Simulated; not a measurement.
A further run on Cd(OMe)2 (C₂H₆CdO₂).

```yaml
crystal:
  periodic: [false, false, false]
  atoms:
    - {symbol: Cd, position_ang: [0.005340, 0.000628, 0.000370]}
    - {symbol: O, position_ang: [0.002969, -0.171388, 1.968747]}
    - {symbol: C, position_ang: [0.089902, -1.399414, 2.637323]}
    - {symbol: H, position_ang: [-0.744831, -2.096325, 2.410298]}
    - {symbol: H, position_ang: [0.053830, -1.209563, 3.727568]}
    - {symbol: H, position_ang: [1.034522, -1.950911, 2.443410]}
    - {symbol: O, position_ang: [0.008020, 0.172617, -1.968079]}
    - {symbol: C, position_ang: [-0.091227, 1.399247, -2.637409]}
    - {symbol: H, position_ang: [-1.034233, 1.949326, -2.432021]}
    - {symbol: H, position_ang: [-0.069404, 1.207705, -3.727740]}
    - {symbol: H, position_ang: [0.745102, 2.098098, -2.422456]}
basis:
  gaussian: {orbitals: def2-SVP, final_grid: {core_spheres: 5, valence_spheres: 4, degree: 11}, nuclear_model: gaussian}
hamiltonian: {xc: {name: PBE0-DH}}
scf: {lower_state_search: off}
output: {forces: true}
```

```sh
$ dft run in.yaml --threads 4 --pin off --events-out ev --progress --plain --max-ram 3916MiB
```

Shortened log:

```
Functional definition: PBE0-DH
1192 factors; integrals over basis functions are off by at most 1.2e-3 eV
mean field evaluation 1: about -10802.8728 eV, gradient 5.8e1 eV
mean field evaluation 2: about -10803.4528 eV, gradient 5.8e1 eV
mean field evaluation 4: about -10810.3453 eV, gradient 6.8e0 eV
mean field evaluation 8: about -10810.4589 eV, gradient 2.8e-1 eV
mean field evaluation 16: about -10810.4591 eV, gradient 1.0e-4 eV
mean field -10810.45909676 eV, -397.2770442135 hartree, gradient 6.5e-6 eV, S^2 0.000000; 0 other end points of the search recorded, 0 dependent functions left out
4 core orbitals not correlated: weight in the atoms' cores, before any rotation towards them, 1.000 or more for the frozen orbitals, at most 0.000 for the correlated occupied ones
reference -10810.45910984 eV, -397.2770446941 hartree; 23, 23 occupied and 90, 90 virtual orbitals, 1192 factors
second order -34.30780015 eV of doubles, -0.00000000 eV of singles
Total energy: -10814.74758485 eV, -397.4346432442 hartree
Atom 0 at     0.005340     0.000628     0.000370 Å, force     0.001471     0.001116    -0.002009 eV/Å
Atom 1 at     0.002969    -0.171388     1.968747 Å, force     0.030709    -0.412692    -0.009523 eV/Å
Atom 2 at     0.089902    -1.399414     2.637323 Å, force    -0.021235     0.264824    -0.172105 eV/Å
Atom 3 at    -0.744831    -2.096325     2.410298 Å, force     0.103376     0.157655     0.054952 eV/Å
Atom 4 at     0.053830    -1.209563     3.727568 Å, force     0.014389    -0.083536    -0.212113 eV/Å
Atom 5 at     1.034522    -1.950911     2.443410 Å, force    -0.131498     0.133289     0.052980 eV/Å
Atom 6 at     0.008020     0.172617    -1.968079 Å, force    -0.032819     0.410812     0.010497 eV/Å
Atom 7 at    -0.091227     1.399247    -2.637409 Å, force     0.018615    -0.264930     0.173508 eV/Å
Atom 8 at    -1.034233     1.949326    -2.432021 Å, force     0.130106    -0.138856    -0.052413 eV/Å
Atom 9 at    -0.069404     1.207705    -3.727740 Å, force    -0.007678     0.084477     0.212090 eV/Å
Atom 10 at     0.745102     2.098098    -2.422456 Å, force    -0.105436    -0.152159    -0.055864 eV/Å
Dipole moment:    -0.002174    -0.000274    -0.000003 e Å
Checks for a lower state left out: starts, cluster_reference, orbital_swaps, neighbouring_geometries, increment
```

Hardware: 4 threads of Arm Neoverse V1 on a shared host. Wall time 2.4 s.

In the def2 sets Cd takes a core potential; there is no spin–orbit coupling. Correlated methods freeze 4 core orbitals; core or outer-core shells of Cd are correlated, in sets that lack core-valence functions.
